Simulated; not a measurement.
Harmonic frequencies (cm⁻¹) at PBE0-D4/def2-TZVP from the program: 193, 290, 345, 440, 548, 636, 676, 716, 735, 807, 918, 941, 1037, 1099, 1155, 1265, 2260, 2279, 2659, 3141, 3600.

Each molecule was computed in one conformer, which needn't be the lowest.

Which molecule is it?
A. `N=C(F)O[SiH3]`
B. `NC1[SiH2]S1`
C. `[NH2][AlH][CH2]Br`
D. `SC1N[SiH2]1`

D.

Wall times of runs on species here: PBE0-D4/def2-TZVP vibrational analysis (4 runs), 77 s to 3.4 min each. They ran on 2 to 4 threads of various Arm Neoverse and Intel Xeon processors (where recorded). Some shared hosts; development build.
